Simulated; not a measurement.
A set of 12 reactions (group exchange), with CCSD(T)/CBS values in kJ/mol:

```tsv
reaction	ΔE
`O[SiH2]O[SiH](O)O` + `CCF` → `C[SiH](O)O` + `O[SiH2]OCF`	159.9
`N[Si@H](F)S[Si@@H](N)Cl` + CH₃OH → `N[SiH](O)F` + `CS[SiH](N)Cl`	-93.5
`[OH][AlH][SbH][Cl]` + `[F][ZnH]` → `[OH][AlH][Zn][F]` + `[Cl][SbH2]`	20.9
`CCCCO` + BH₃ → `BCCO` + `CC`	-45.0
`N[Si](O)(Cl)Br` + CH₄ → `C[Si](N)(O)Br` + HCl	93.9
`F[CH2][GaH][F]` + `[SnH4]` → `F[CH2][GaH][SnH3]` + H–F	33.9
`C=C(C)C=O` + GeH₄ → `C=[C]([GeH3])C=O` + CH₄	-24.6
`[CH3][Al]([CH3])[NH2]` + CH₃SH → `[CH3][Al]([CH3])[CH2]S` + NH₃	80.2
`C[O][Ga]([OH])[SH]` + CH₄ → `C[O][Ga]([CH3])[SH]` + H₂O	59.1
`C[SiH](F)B[SiH3]` + CH₄ → `CB[SiH](C)F` + SiH₄	-10.2
`BBN` + `C=C[SiH3]` → `C=C([SiH3])BN` + BH₃	-38.0
`[SiH3]N[SiH2]Br` + BH₃ → `B[SiH2]Br` + `N[SiH3]`	88.9
```

Calculated with an electronic-structure code (gas phase, PBE0-D4/def2-TZVP geometries, no zero-point term in ΔE). CBS: MP2 limit from def2 TZ/QZ plus the TZ coupled-cluster correction, frozen cores. This one scheme is used for every species. Functionals use def2-TZVPP. B3LYP here is the variant with VWN-RPA as its local correlation; programs differ in this. def2 core potentials past Kr. For Br, Ga, Ge, Sb, Sn outer-core shells are correlated without core-valence functions, which leaves a few kJ/mol of doubt a bond. Scalar relativity is left out up to krypton. Each species was taken in one conformer, which may not be the lowest. Close contacts that the SMILES don't draw, and that count in the energies: S···Al 2.52 Å in `[CH3][Al]([CH3])[CH2]S`.

**Question.** Give the mean, mean absolute and largest difference (level minus CCSD(T)/CBS, kJ/mol) for: PBE-D4, r2SCAN-D4, PBE0-D4, B3LYP-D4, B2PLYP, PBE, r2SCAN, SCS-MP2/def2-TZVPP, CCSD(T)/def2-TZVPP, HF/def2-QZVPP, MP2/def2-QZVPP, SCS-MP2/def2-QZVPP, HF/CBS(def2), MP2/CBS(def2). (An estimate is asked.)

**Answer.** The program gave:
| level | mean | mean absolute | largest |
| --- | --- | --- | --- |
| PBE-D4 | -1.7 | 8.7 | -19.5 |
| r2SCAN-D4 | 1.6 | 6.3 | 16.8 |
| PBE0-D4 | -0.6 | 6.0 | 12.6 |
| B3LYP-D4 | 2.1 | 4.7 | 12.9 |
| B2PLYP | 2.2 | 5.8 | 19.0 |
| PBE | -1.8 | 10.2 | -23.1 |
| r2SCAN | 1.6 | 6.7 | 18.1 |
| SCS-MP2/def2-TZVPP | 2.7 | 5.4 | 17.1 |
| CCSD(T)/def2-TZVPP | 0.8 | 2.5 | 11.6 |
| HF/def2-QZVPP | 7.5 | 12.1 | 35.1 |
| MP2/def2-QZVPP | 0.9 | 4.3 | 9.8 |
| SCS-MP2/def2-QZVPP | 2.5 | 4.9 | 12.2 |
| HF/CBS(def2) | 7.6 | 12.3 | 35.4 |
| MP2/CBS(def2) | 0.4 | 4.2 | 9.6 |

The largest T1 diagnostic in the set is 0.018, for `[F][ZnH]` (customary mark 0.02).

CCSD(T)/CBS is a level of theory with its own doubt, and the functionals carry their triple-zeta basis error, so these figures describe this set and don't rank the functionals.

Wall times of runs on species here (2 to 15 atoms): PBE-D4/def2-TZVPP single point (43 runs), 0.2 to 16 s each on 2 to 4 threads, plus one NVIDIA H100 GPU for 3 of the runs; B3LYP-D4/def2-TZVPP single point (43 runs), 0.25 to 19 s each on 2 to 4 threads, plus one NVIDIA H100 GPU for 3 of the runs; MP2/def2-QZVPP single point (25 runs), 3.8 to 46 s each on 2 to 4 threads, plus one NVIDIA H100 GPU for 5 of the runs; PBE0-D4/def2-TZVP vibrational analysis (36 runs), 0.8 s to 5.2 min each on 2 to 4 threads, plus one NVIDIA H100 GPU for 2 of the runs. They ran on various AMD EPYC, Arm Neoverse and Intel Xeon processors (where recorded). Some hosts and some GPUs were shared with other jobs. The program was a development build.
